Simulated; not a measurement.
Species: Re+. Configuration: [Xe] 4f14 5d4 6s1 5f1 (not the ground configuration). Calculated with a radial shooting solver on a logarithmic mesh with Libxc functionals: Dirac Kohn-Sham, PBEsol, spin-unpolarised, spherical densities, point nucleus; open shells fill j = l - 1/2 first.

Unscreened Slater integrals over Kohn-Sham orbitals (cm^-1). Large and small components are both included. Empty in this configuration: 5d5/2.

| integral | value |
|---|---|
| F0(5f5/2,5f5/2) | 23992 |
| F2(5f5/2,5f5/2) | 12878 |
| F4(5f5/2,5f5/2) | 8488.1 |
| F0(5f5/2,6s1/2) | 30477 |
| G3(5f5/2,6s1/2) | 2295.7 |
| F0(5f5/2,5d3/2) | 30755 |
| F2(5f5/2,5d3/2) | 3394.3 |
| G1(5f5/2,5d3/2) | 1227.0 |
| G3(5f5/2,5d3/2) | 711.04 |
| F0(5f5/2,4f7/2) | 30890 |
| F2(5f5/2,4f7/2) | 525.13 |
| F4(5f5/2,4f7/2) | 76.886 |
| G2(5f5/2,4f7/2) | 52.627 |
| G4(5f5/2,4f7/2) | 37.468 |
| G6(5f5/2,4f7/2) | 28.102 |
| F0(5f5/2,5d5/2) | 30743 |
| F2(5f5/2,5d5/2) | 3572.0 |
| F4(5f5/2,5d5/2) | 1160.3 |
| G1(5f5/2,5d5/2) | 1358.1 |
| G3(5f5/2,5d5/2) | 785.76 |
| G5(5f5/2,5d5/2) | 540.45 |
| F0(6s1/2,6s1/2) | 74159 |
| F0(6s1/2,5d3/2) | 86038 |
| G2(6s1/2,5d3/2) | 22574 |
| F0(6s1/2,4f7/2) | 97113 |
| G3(6s1/2,4f7/2) | 3149.3 |
| F0(6s1/2,5d5/2) | 85429 |
| G2(6s1/2,5d5/2) | 24013 |
| F0(5d3/2,5d3/2) | 116140 |
| F2(5d3/2,5d3/2) | 60031 |
| F0(5d3/2,4f7/2) | 150420 |
| F2(5d3/2,4f7/2) | 35156 |
| G3(5d3/2,4f7/2) | 11659 |
| G5(5d3/2,4f7/2) | 9112.6 |
| F0(5d3/2,5d5/2) | 114340 |
| F2(5d3/2,5d5/2) | 59045 |
| G2(5d3/2,5d5/2) | 58986 |
| G4(5d3/2,5d5/2) | 38838 |
| F0(4f7/2,4f7/2) | 345790 |
| F2(4f7/2,4f7/2) | 168000 |
| F4(4f7/2,4f7/2) | 106160 |
| F6(4f7/2,4f7/2) | 76598 |
| F0(4f7/2,5d5/2) | 146300 |
| F2(4f7/2,5d5/2) | 33100 |
| F4(4f7/2,5d5/2) | 15382 |
| G1(4f7/2,5d5/2) | 12065 |
| G3(4f7/2,5d5/2) | 10717 |
| G5(4f7/2,5d5/2) | 8403.2 |
| F0(5d5/2,5d5/2) | 112630 |
| F2(5d5/2,5d5/2) | 58189 |
| F4(5d5/2,5d5/2) | 38296 |

The calculation behind this needed 0.23 s on one thread (processor not recorded).
